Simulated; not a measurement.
Input (PBE0/def2-TZVP):

Input:
```yaml
crystal:
  periodic: [false, false, false]
  atoms:
    - {symbol: N, position_ang: [-0.00000000, -0.00000000, -0.61062679]}
    - {symbol: O, position_ang: [0.00000000, 0.00000000, 0.53429844]}
basis:
  gaussian:
    orbitals: def2-TZVP
hamiltonian:
  xc: {name: PBE0}
magnetization: {spin_polarized: true, initial_magnetization: 1}
relax: {f_tol: 0.003, max_steps: 100}
```

End of the output:

```
the calculation of the forces begins
reference -3532.21595728 eV, -129.8065422082 hartree; 8, 7 occupied and 54, 55 virtual orbitals, 306 factors
relax step   1: F+E_penalty+E_count = -3532.21594443 eV  Δ(F+E_penalty+E_count) = +0.000e0 eV  max|allowed force component| = 5.751e-1 eV/Å  Δτ_max = 0.0000 Å  (31 SCF iters, accepted)
these checks for a lower state are left out or cut short: starts, cluster_reference, orbital_swaps, neighbouring_geometries, increment
integrals: 0.01 GiB planned
306 factors; their error is unknown
mean field: 0.13 GiB planned
mean field -3532.21743579 eV, -129.8065965421 hartree, gradient 1.1e-5 eV, S^2 0.753483; 0 other end points of the search recorded, 0 dependent functions left out
the calculation of the forces begins
reference -3532.21744862 eV, -129.8065970137 hartree; 8, 7 occupied and 54, 55 virtual orbitals, 306 factors
relax step   2: F+E_penalty+E_count = -3532.21743579 eV  Δ(F+E_penalty+E_count) = -1.491e-3 eV  max|allowed force component| = 3.584e-2 eV/Å  Δτ_max = 0.0024 Å  (36 SCF iters, accepted)
these checks for a lower state are left out or cut short: starts, cluster_reference, orbital_swaps, neighbouring_geometries, increment
integrals: 0.01 GiB planned
306 factors; their error is unknown
mean field: 0.13 GiB planned
mean field evaluation 32: about -3532.2174 eV, gradient 1.1e-5 eV
mean field -3532.21744147 eV, -129.8065967509 hartree, gradient 1.1e-5 eV, S^2 0.753480; 0 other end points of the search recorded, 0 dependent functions left out
the calculation of the forces begins
reference -3532.21745430 eV, -129.8065972225 hartree; 8, 7 occupied and 54, 55 virtual orbitals, 306 factors
relax step   3: F+E_penalty+E_count = -3532.21744147 eV  Δ(F+E_penalty+E_count) = -5.681e-6 eV  max|allowed force component| = 4.706e-4 eV/Å  Δτ_max = 0.0002 Å  (36 SCF iters, accepted)
integrals: 0.01 GiB planned
306 factors; their error is unknown
mean field: 0.13 GiB planned
mean field -3532.21744147 eV, -129.8065967509 hartree, gradient 1.1e-5 eV, S^2 0.753480; 1 other end points of the search recorded, 0 dependent functions left out
the calculation of the forces begins
reference -3532.21745430 eV, -129.8065972225 hartree; 8, 7 occupied and 54, 55 virtual orbitals, 306 factors
Total energy: -3532.21745430 eV, -129.8065972225 hartree
Atom 0 at     0.000000    -0.000000    -0.608037 Å, force    -0.000000     0.000000    -0.000471 eV/Å
Atom 1 at    -0.000000     0.000000     0.531709 Å, force     0.000000    -0.000000     0.000471 eV/Å
Dipole moment:    -0.000000     0.000000     0.029232 e Å
```
